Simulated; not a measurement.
The same substitution along the group O, S, Se, Te.

Calculated with an electronic-structure code (gas phase, PBE0-D4/def2-TZVP geometries, no zero-point term in ΔE). CCSD(T)/CBS is the MP2 limit (def2-TZVPP, def2-QZVPP) plus CCSD(T) − MP2 in def2-TZVPP, frozen cores. This one scheme is used for every species. DFT in def2-TZVPP. def2 core potentials past Kr. For Se, Te outer-core shells are correlated without core-valence functions, which leaves a few kJ/mol of doubt a bond. Scalar relativity is left out up to krypton. Each species was taken in one conformer, which may not be the lowest.

| reaction | B2PLYP (eV) | r2SCAN-D4 (eV) | ωB97X-V (eV) | CCSD(T)/def2-SVP (eV) |
| --- | --- | --- | --- | --- |
| `C=C(O)Cl` + NH₃ → `C=C(N)Cl` + H₂O | -0.20 | -0.19 | -0.18 | -0.15 |
| `C=C(S)Cl` + NH₃ → `C=C(N)Cl` + H₂S | -0.08 | -0.10 | -0.11 | -0.21 |
| `C=C(Cl)[SeH]` + NH₃ → `C=C(N)Cl` + H₂Se | -0.08 | -0.13 | -0.13 | -0.26 |
| `C=C(Cl)[TeH]` + NH₃ → `C=C(N)Cl` + H₂Te | -0.02 | -0.09 | -0.09 | -0.24 |

Question: Give the CCSD(T)/CBS values in the same order. (An estimate is asked.)

Answer: the program gave: -0.24, -0.01, 0.00, 0.10 eV.

Largest T1 diagnostic: 0.011, for `C=C(Cl)[TeH]`.

Wall-clock times of runs on species here (3 to 8 atoms): CCSD(T)/def2-SVP single point (10 runs), 0.15 to 6 s each; PBE0-D4/def2-TZVP vibrational analysis (10 runs), 0.8 s to 2.5 min each. They ran on 2 threads of various AMD EPYC, Arm Neoverse and Intel Xeon processors (where recorded). Some hosts were shared, and the program was a development build.
